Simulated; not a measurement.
Calculated with an electronic-structure code (gas phase, PBE0-D4/def2-TZVP geometries, no zero-point term in ΔE). CCSD(T)/CBS adds triple-zeta CCSD(T) − MP2 to the extrapolated MP2 energy (def2 sets, frozen cores). This one scheme is used for every species. DFT in def2-TZVPP. HSE06 is defined as in plane-wave codes. For Ga, Se outer-core shells are correlated without core-valence functions, which leaves a few kJ/mol of doubt a bond. Scalar relativity is left out up to krypton. One conformer a species, not always the lowest.

`[F][Ga]([F])[CH2][SeH]` + H₂O → `[OH][Ga]([F])[F]` + `C[SeH]`  (formal hydrolysis of a Ga–C bond)

`[F][Ga]([F])[CH2][SeH]`:

```xyz
8

F     1.519   -1.827   -0.303
Ga   -0.088   -1.187   -0.055
F    -1.332   -2.273   -0.613
C    -0.382    0.600    0.625
Se    0.050    1.716   -0.941
H    -1.438    0.776    0.826
H     0.214    0.897    1.483
H     1.456    1.297   -1.021
```

H₂O:

Cartesian coordinates in Å:
```
O -0.243 -0.121 0.279
H -0.414 -0.073 -0.664
H 0.657 0.195 0.385
```

`[OH][Ga]([F])[F]`:

```xyz
5

O    -0.709    0.238    1.127
Ga    0.353   -0.192   -0.206
F     1.748   -1.179    0.057
F     0.057    0.345   -1.831
H    -1.448    0.788    0.854
```

`C[SeH]`:

```xyz
6

C     0.366   -0.341    0.219
Se   -1.405    0.440   -0.013
H     0.707   -0.798   -0.707
H     0.256   -1.111    0.981
H     1.072    0.410    0.565
H    -0.996    1.401   -1.045
```

```tsv
level	ΔE (kcal/mol)	difference from CCSD(T)/CBS
revPBE-D4	-9.0	-0.1
B97M-V	-12.1	-3.2
PBE0-D4	-9.2	-0.3
HSE06-D4	-9.3	-0.4
CAM-B3LYP-D4	-11.7	-2.8
PBE-QIDH	-11.1	-2.2
PBE0	-10.3	-1.4
HSE06	-10.3	-1.4
CAM-B3LYP	-12.9	-4.0
LC-ωPBE	-11.6	-2.7
RPA@PBE/def2-TZVPP	-11.3	-2.4
HF/def2-SVP	-16.2	-7.3
MP2/def2-SVP	-14.8	-5.9
CCSD/def2-TZVPP	-11.9	-3.0
SCS-MP2/def2-QZVPP	-11.7	-2.8
CCSD/CBS(def2)	-9.5	-0.6
CCSD(T)/CBS	-8.9	0
```

Problem. What do rigid-rotor, harmonic-oscillator terms from PBE0-D4/def2-TZVP frequencies (298.15 K, 1 bar) make of the CCSD(T)/CBS value? (Estimate.)

Solution. Computed: ΔZPE = +1.1 kcal/mol, ΔH = -8.7 kcal/mol, ΔS = 8 J/(mol·K), ΔG = -9.3 kcal/mol. Modes under 50 cm⁻¹ make the entropy rough.

Largest T1 diagnostic among the species: 0.015.

The D4 term adds +2.0 kcal/mol with B3LYP and +1.1 kcal/mol with PBE0; it sums over pairs of atoms, weighted by their polarisabilities, and B3LYP, whose exchange is more repulsive, gets the larger term. At CCSD(T), def2-SVP lies −5.4 kcal/mol from the extrapolated value and def2-TZVPP −2.4 kcal/mol. From BLYP to BHLYP (50 % exact exchange), in def2-TZVPP and without D4, ΔE moves by −0.8 kcal/mol.

CCSD(T)/CBS has its own doubt, a few kJ/mol and more with outer-core shells, so smaller differences from it don't rank the levels.

B3LYP here is the variant with VWN-RPA as its local correlation; programs differ in this.

Wall times of runs on species here (3 to 8 atoms): revPBE-D4/def2-TZVPP single point (4 runs), 0.2 to 2.5 s each on 2 to 4 threads; PBE-D4/def2-TZVPP single point (4 runs), 0.25 to 3 s each on 2 to 4 threads; CAM-B3LYP-D4/def2-TZVPP single point (4 runs), 0.25 to 5.5 s each on 2 to 4 threads; LC-wPBE/def2-TZVPP single point (2 runs), 1.1 to 3.5 s each on 4 threads; PBE0-D4/def2-TZVP relaxation (4 runs), 0.8 s to 1.8 min each on 2 to 4 threads; PBE0-D4/def2-TZVP vibrational analysis (4 runs), 0.8 s to 3.2 min each on 2 to 4 threads. They ran on Arm Neoverse V1 or Arm Neoverse V2 (where recorded). Some hosts were shared, so the times are rough. The program was a development build.
